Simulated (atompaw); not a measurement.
**Pseudopotential generation for gallium: PAW (atompaw), PBE, scalar-relativistic.**

| Property | Result |
| --- | --- |
| Element | Ga |
| Generator | atompaw 4.2.0.5 |
| Type | PAW |
| Functional | PBE |
| Relativity | scalar-relativistic |
| Frozen core | [Ne] |
| Valence charge | 21 |
| Reference configuration | 3s2 3p6 3d10 4s2 4p1 |
| Partial waves | 3s (bound): rc 0.90 bohr; 4s (bound): rc 1.00 bohr; 3p (bound): rc 1.00 bohr; 4p (bound): rc 1.00 bohr; 3d (bound): rc 0.95 bohr; 3d channel at 2.95 Ry: rc 0.95 bohr |
| Local potential | bessel scheme, radius 0.70 bohr |
| Core correction | smooth core density matched at 0.55 bohr |
| Augmentation charge | sinc compensation charge, radius 0.90 bohr; PAW radius 1.00 bohr; waves and projectors: custom rrkj vanderbiltortho |

All-electron outer shells of the reference configuration (PBE, scalar-relativistic, ld1.x):

| shell | level (eV) | outermost node (bohr) | outermost maximum (bohr) |
| --- | --- | --- | --- |
| 2s | -1262.33 | 0.07 | 0.18 |
| 2p | -1098.84 | – | 0.15 |
| 3s | -148.13 | 0.27 | 0.56 |
| 3p | -98.86 | 0.24 | 0.56 |
| 3d | -19.15 | – | 0.53 |
| 4s | -8.95 | 0.81 | 1.90 |
| 4p | -2.58 | 0.87 | 2.53 |

(1) Estimate the cutoffs (Ry, on a coarse ladder) from which the occupation-weighted sum of valence levels, in a spherical-Bessel basis at the reference potential, stays within 10 and 1 mRy of its value at 400 Ry.

(2) What does a ghost test show?

(3) Is the overlap operator S = 1 + Σ q|β⟩⟨β| positive definite (Bessel basis up to 400 Ry)?

(4) Which valence shell sets the plane-wave cutoff?

Answers

(1) 180 Ry and 300 Ry.

(2) No extra level below or beside the all-electron valence levels (s, p, d, f tested).

(3) Yes: its lowest eigenvalue is 0.13 (s channel).

(4) 3d: its level needs 180 Ry to come within 1 mRy, against 120 Ry for 3p.

The atompaw run behind this took 12 s on one thread (processor not recorded).
